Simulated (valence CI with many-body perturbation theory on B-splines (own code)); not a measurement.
# E1 line list for Db LXXIII

Computed by configuration interaction combined with many-body perturbation theory (CI+MBPT): five valence electrons over a frozen Dirac-Fock core [Ar] 3d10, radial functions for each j: 9 s, 9 p, 8 d, 6 f, 3 g, 1 h, with the one-electron correlation potential Σ1, the two-electron term Σ2, the three-electron term Σ3, Breit, model QED; selected CI, second order for the rest (own B-spline code, finite nucleus).

The last digits are not significant, and no measured levels were compared; by estimate large intervals hold to a few tenths of a per cent, small ones and those within an open d or f shell to about a per cent. Among the levels kept, up to 560 cm⁻¹ of a level comes from second order outside the variational space, and about a tenth of that is noise between levels of different J, which matters for small intervals.

Lines 51 to 100 of 224 in falling wavelength, among levels below 10992 × 10³ cm⁻¹, chosen from the strongest by gf and those to the six lowest levels. Wavelengths and rates use the calculated energies. Electric multipoles are in the length gauge, E1 and E2 with the static RPA response of the core. Weak lines are less certain than strong ones. Lines between different terms over intervals too small for the method are left out, as are lines whose strength nearly cancels. Where a level lies close to another of its J and parity, the split of strength between their lines is uncertain. The highest levels of a list are the least certain.

Levels are named by their leading jj configuration (3d3/2^4 stands for four electrons in 3d with j = 3/2), which in mixed levels can hold well under half, so a name can repeat and another be missing. Letters in brackets count levels of one name in rising energy.

| λ vac (Å) | Upper | Lower | A (s⁻¹) | log gf | Branch % |
| --- | --- | --- | --- | --- | --- |
| 51.03 | (4s 4p1/2^2 4p3/2 4d3/2) J=3/2 [a] | (4s 4p1/2^2 4p3/2^2) J=1/2 | 1.72e+10 | -1.57 | 2.9 |
| 50.92 | (4s^2 4p1/2 4d3/2^2) J=5/2 | (4s^2 4p1/2 4p3/2 4d3/2) J=5/2 [b] | 2.00e+10 | -1.33 | 0.2 |
| 50.14 | (4s^2 4p1/2 4d3/2 4d5/2) J=7/2 | (4s^2 4p1/2 4p3/2 4d5/2) J=7/2 [b] | 8.98e+09 | -1.57 | 1.0 |
| 49.57 | (4s^2 4p1/2 4d3/2 4d5/2) J=5/2 | (4s^2 4p1/2 4p3/2 4d5/2) J=7/2 [b] | 1.20e+10 | -1.58 | 0.7 |
| 49.53 | (4s^2 4p1/2 4p3/2 4d3/2) J=3/2 [a] | (4s^2 4p1/2 4p3/2^2) J=1/2 | 1.64e+10 | -1.62 | 1.4 |
| 49.52 | (4s^2 4p1/2 4p3/2 4d3/2) J=1/2 [a] | (4s^2 4p1/2 4p3/2^2) J=1/2 | 1.60e+10 | -1.93 | 33.9 |
| 47.98 | (4s^2 4p1/2 4d3/2 4d5/2) J=3/2 [a] | (4s^2 4p1/2 4p3/2 4d5/2) J=5/2 [b] | 2.08e+10 | -1.54 | 1.1 |
| 47.60 | (4s^2 4p1/2 4p3/2 4d3/2) J=5/2 [a] | (4s^2 4p1/2 4p3/2^2) J=5/2 | 3.84e+10 | -1.11 | 78.8 |
| 47.29 | (4s^2 4p1/2 4p3/2 4d3/2) J=3/2 [a] | (4s^2 4p1/2 4p3/2^2) J=5/2 | 4.06e+10 | -1.26 | 3.4 |
| 46.85 | (4s 4p1/2^2 4p3/2 4d3/2) J=3/2 [b] | (4s 4p1/2^2 4p3/2^2) J=3/2 | 5.54e+10 | -1.14 | 0.8 |
| 46.79 | (4s^2 4p1/2 4d3/2 4d5/2) J=7/2 | (4s^2 4p1/2 4p3/2 4d5/2) J=5/2 [a] | 1.88e+10 | -1.31 | 2.1 |
| 46.56 | (4s 4p1/2^2 4p3/2 4d3/2) J=3/2 [b] | (4s 4p1/2^2 4p3/2^2) J=1/2 | 2.10e+10 | -1.56 | 0.3 |
| 46.38 | (4s 4p1/2^2 4p3/2 4d3/2) J=5/2 [a] | (4s 4p1/2^2 4p3/2^2) J=5/2 | 3.28e+10 | -1.20 | 18.6 |
| 46.23 | (4s 4p1/2^2 4p3/2 4d3/2) J=3/2 [a] | (4s 4p1/2^2 4p3/2^2) J=5/2 | 6.92e+10 | -1.05 | 11.5 |
| 46.20 | (4s^2 4p1/2 4p3/2 4d3/2) J=5/2 [a] | (4s^2 4p1/2 4p3/2^2) J=3/2 | 7.57e+07 | -3.84 | 0.2 |
| 46.12 | (4s^2 4p1/2 4d3/2^2) J=1/2 | (4s^2 4p1/2 4p3/2 4d3/2) J=1/2 [b] | 4.64e+10 | -1.53 | 0.2 |
| 46.00 | (4s^2 4p1/2 4p3/2 4d3/2) J=7/2 | (4s^2 4p1/2 4p3/2^2) J=5/2 | 1.15e+10 | -1.53 | 92.4 |
| 45.91 | (4s^2 4p1/2 4p3/2 4d3/2) J=3/2 [a] | (4s^2 4p1/2 4p3/2^2) J=3/2 | 2.28e+10 | -1.54 | 1.9 |
| 45.91 | (4s^2 4p1/2 4p3/2 4d3/2) J=1/2 [a] | (4s^2 4p1/2 4p3/2^2) J=3/2 | 2.74e+10 | -1.76 | 58.1 |
| 45.85 | (4s^2 4p1/2 4d3/2 4d5/2) J=7/2 | (4s^2 4p1/2 4p3/2 4d5/2) J=9/2 | 1.83e+10 | -1.34 | 2.1 |
| 45.82 | (4s^2 4p1/2^2 4d3/2) J=3/2 | (4s^2 4p1/2^2 4p3/2) J=3/2 | 6.55e+10 | -1.08 | 100.0 |
| 45.35 | (4s 4p1/2^2 4p3/2 4d3/2) J=1/2 [b] | (4s 4p1/2^2 4p3/2^2) J=3/2 | 5.17e+10 | -1.50 | 0.5 |
| 45.31 | (4s^2 4p1/2 4p3/2 4f5/2) J=7/2 [a] | (4s^2 4p1/2 4p3/2 4d5/2) J=7/2 [b] | 1.94e+10 | -1.32 | 0.5 |
| 45.23 | (4s^2 4p1/2 4d3/2 4d5/2) J=9/2 | (4s^2 4p1/2 4p3/2 4d5/2) J=9/2 | 6.60e+10 | -0.69 | 16.2 |
| 45.01 | (4s^2 4p1/2 4d3/2^2) J=5/2 | (4s^2 4p1/2 4p3/2 4d3/2) J=3/2 [a] | 2.78e+10 | -1.30 | 0.3 |
| 44.84 | (4s 4p1/2^2 4p3/2 4d3/2) J=7/2 | (4s 4p1/2^2 4p3/2^2) J=5/2 | 1.77e+10 | -1.37 | 9.9 |
| 44.73 | (4s^2 4p1/2 4d3/2^2) J=5/2 | (4s^2 4p1/2 4p3/2 4d3/2) J=5/2 [a] | 3.78e+10 | -1.17 | 0.4 |
| 44.73 | (4s^2 4p1/2 4d3/2^2) J=3/2 | (4s^2 4p1/2 4p3/2 4d3/2) J=3/2 [b] | 2.28e+10 | -1.56 | 0.1 |
| 44.49 | (4s^2 4p1/2 4d3/2 4d5/2) J=1/2 | (4s^2 4p1/2 4p3/2 4d5/2) J=3/2 [a] | 4.17e+10 | -1.61 | 2.2 |
| 44.27 | (4s^2 4p1/2 4d3/2 4d5/2) J=7/2 | (4s^2 4p1/2 4p3/2 4d5/2) J=7/2 [a] | 1.26e+10 | -1.53 | 1.4 |
| 44.06 | (4s^2 4p1/2 4d3/2^2) J=3/2 | (4s^2 4p1/2 4p3/2 4d3/2) J=5/2 [b] | 3.49e+10 | -1.39 | 0.1 |
| 43.28 | (4s^2 4p1/2 4p3/2 4d3/2) J=3/2 [b] | (4s^2 4p1/2 4p3/2^2) J=1/2 | 1.12e+10 | -1.90 | 0.0 |
| 43.12 | (4s^2 4p1/2 4p3/2 4d3/2) J=1/2 [b] | (4s^2 4p1/2 4p3/2^2) J=1/2 | 2.99e+09 | -2.78 | 0.0 |
| 42.53 | (4s^2 4p1/2^2 4f5/2) J=5/2 | (4s^2 4p1/2^2 4d5/2) J=5/2 | 2.51e+10 | -1.39 | 2.1 |
| 42.15 | (4s^2 4p1/2 4p3/2 4d3/2) J=5/2 [b] | (4s^2 4p1/2 4p3/2^2) J=5/2 | 7.75e+09 | -1.91 | 0.0 |
| 41.56 | (4s^2 4p1/2 4p3/2 4d3/2) J=3/2 [b] | (4s^2 4p1/2 4p3/2^2) J=5/2 | 7.43e+09 | -2.11 | 0.0 |
| 41.05 | (4s^2 4p1/2 4p3/2 4d3/2) J=5/2 [b] | (4s^2 4p1/2 4p3/2^2) J=3/2 | 8.56e+09 | -1.89 | 0.0 |
| 40.49 | (4s^2 4p1/2 4p3/2 4d3/2) J=3/2 [b] | (4s^2 4p1/2 4p3/2^2) J=3/2 | 2.99e+09 | -2.53 | 0.0 |
| 40.35 | (4s^2 4p1/2 4p3/2 4d3/2) J=1/2 [b] | (4s^2 4p1/2 4p3/2^2) J=3/2 | 5.23e+10 | -1.59 | 0.2 |
| 40.29 | (4s^2 4p1/2 4p3/2 4f5/2) J=7/2 [b] | (4s^2 4p1/2 4p3/2 4d5/2) J=7/2 [a] | 2.97e+10 | -1.24 | 0.2 |
| 37.10 | (4s^2 4p1/2^2 4f7/2) J=7/2 | (4s^2 4p1/2^2 4d5/2) J=5/2 | 5.92e+11 | -0.01 | 99.9 |
| 33.98 | (4s^2 4p1/2 4p3/2 4d5/2) J=7/2 [b] | (4s^2 4p1/2^2 4f5/2) J=5/2 | 1.94e+10 | -1.57 | 0.7 |
| 32.97 | (4s^2 4p1/2 4p3/2^2) J=5/2 | (4s^2 4p1/2^2 4d3/2) J=3/2 | 2.55e+09 | -2.60 | 75.7 |
| 32.31 | (4s^2 4p1/2 4p3/2 4d5/2) J=7/2 [a] | (4s^2 4p1/2 4p3/2^2) J=5/2 | 3.41e+09 | -2.37 | 71.9 |
| 32.31 | (4s^2 4p1/2 4p3/2 4d5/2) J=3/2 [a] | (4s^2 4p1/2 4p3/2^2) J=1/2 | 8.98e+09 | -2.25 | 0.8 |
| 31.98 | (4s 4p1/2^2 4p3/2 4d5/2) J=3/2 [a] | (4s 4p1/2^2 4p3/2^2) J=3/2 | 5.76e+11 | -0.45 | 18.6 |
| 31.96 | (4s^2 4p1/2 4p3/2^2) J=1/2 | (4s^2 4p1/2^2 4d3/2) J=3/2 | 2.71e+06 | -6.08 | 0.2 |
| 31.85 | (4s 4p1/2^2 4p3/2 4d5/2) J=3/2 [a] | (4s 4p1/2^2 4p3/2^2) J=1/2 | 1.44e+11 | -1.06 | 4.7 |
| 31.45 | (4s^2 4p1/2 4d3/2 4d5/2) J=7/2 | (4s^2 4p1/2 4p3/2 4d3/2) J=7/2 | 3.62e+11 | -0.37 | 41.1 |
| 31.34 | (4s^2 4p1/2 4p3/2 4d5/2) J=3/2 [a] | (4s^2 4p1/2 4p3/2^2) J=5/2 | 1.11e+11 | -1.18 | 10.1 |

Question: How does gf follow from A for the line at 45.23 Å?

Answer: gf = 1.4992 × (2J+1)_upper × A / σ², with σ = 2211014 cm⁻¹ and 2J+1 = 10: gf = 0.203.

The run behind this took 3.8 min of wall time on one thread of Intel Xeon Platinum 8488C (Sapphire Rapids). The host was shared with other jobs, which can slow a run.
